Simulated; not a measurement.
**Question.** Name a neutral molecule of B, C, N and H with size of the dipole moment (PBE/def2-TZVPP) between 1.30 and 1.60 D and size of the dipole moment (B3LYP/def2-TZVPP) between 1.25 and 1.55 D (PBE0-D4/def2-TZVP geometry).

**Answer.** `CN1BCBC1` (1.35 D, 1.27 D); `CN1BC1` (1.55 D, 1.41 D); `B1CCN1` (1.50 D, 1.39 D); `B1NCN1` (1.49 D, 1.38 D); `CNBN` (1.46 D, 1.39 D); `BCN=C=C` (1.34 D, 1.37 D). Other molecules can fit too; these were computed, each in one conformer that needn't be the lowest.

B3LYP here is the variant with VWN-RPA as its local correlation; programs differ in this.

Wall times of runs on species here: PBE0-D4/def2-TZVP vibrational analysis (5 runs), 76 s to 3 min each. They ran on 2 threads of various AMD EPYC and Arm Neoverse processors. Shared hosts; development build.
